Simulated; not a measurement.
Computed with an electronic-structure code on PBE0-D4/def2-TZVP structures; ΔE is electronic, products minus reactants. CBS: MP2 limit from def2 TZ/QZ plus the TZ coupled-cluster correction, frozen cores. This one scheme is used for every species. DFT in def2-TZVPP. B3LYP here is the variant with VWN-RPA as its local correlation; programs differ in this. Each species was taken in one conformer, which may not be the lowest.

Consider the formal exchange of groups at a B–S bond: `CB(O)SCO` + `C#CC` → `CB(C)O` + `C#CSCO`.

```json
{"level": "B3LYP-D4", "ΔE (kcal/mol)": "17.0"}
{"level": "CCSD/def2-TZVPP", "ΔE (kcal/mol)": "18.1"}
```

Problem. What does CCSD(T)/CBS give? (Estimate.)

Solution. The calculation gave: +18.1 kcal/mol. The listed levels differ from it by -1.1, 0.0 kcal/mol.

Largest T1 diagnostic among the species: 0.013.

From PBE to PBE0 (25 % exact exchange), in def2-TZVPP and without D4, ΔE moves by +1.0 kcal/mol. The D4 term adds +0.8 kcal/mol with B3LYP and +0.4 kcal/mol with PBE0; it sums over pairs of atoms, weighted by their polarisabilities, and B3LYP, whose exchange is more repulsive, gets the larger term.

CCSD(T)/CBS has its own doubt, a few kJ/mol and more with outer-core shells, so smaller differences from it don't rank the levels.

Wall-clock times of runs on species here: PBE0-D4/def2-TZVP vibrational analysis (3 runs), 21 s to 3.3 min each. They ran on 2 to 4 threads of Arm Neoverse V1 or Arm Neoverse V2 (where recorded). Some shared hosts; development build.
